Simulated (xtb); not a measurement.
C$_{6}$H$_{8}$N, charge +1, singlet, at a GFN2-xTB geometry, atoms displaced at random by about 0.02 Å a coordinate. Base run: xtb with GFN1-xTB.

xtb was given this input:
```
$ xtb mol.xyz --gfn 1 --chrg 1 --opt --json

# file mol.xyz
15

N     -2.29512091    -0.14379365     0.27757878
C     -0.82128706    -0.06808728     0.10977165
C     -0.15517066    -1.14768639    -0.44944146
C      1.23296914    -1.06719147    -0.60098266
C      1.88196426     0.14059547    -0.23510637
C      1.19151419     1.13329050     0.33735317
C     -0.14101983     1.08543235     0.50429516
H     -2.78711759     0.26597866    -0.60280730
H     -2.62928793    -1.13003987     0.41538567
H     -2.57107374     0.43776931     1.05070182
H     -0.69321971    -2.01187127    -0.74966556
H      1.80391442    -1.84393804    -1.06596008
H      3.00047673     0.15554557    -0.36951017
H      1.74561491     2.04166305     0.65043128
H     -0.71423675     1.92343045     0.93637373
```

Variants of this job, named by their change:

| change | ΔE vs base (mEh) | optimiser steps |
|---|---|---|
| base | 0.000 | 6 |
| opt level = vtight | 0.000 | 8 |
| opt level = extreme | 0.000 | 8 |
| engine = lbfgs | 0.000 | - |
| opt level = sloppy | 0.018 | 4 |
| engine = inertial | 0.019 | - |
| opt level = tight | 0.000 | 7 |
| alpb = toluene | … | 6 |
| alpb = ether | … | 6 |
| opt level = lax | 0.001 | 5 |

Question: What belongs in the gaps?

Answer: 
- alpb = toluene, ΔE vs base (mEh): -61.294
- alpb = ether, ΔE vs base (mEh): -83.137
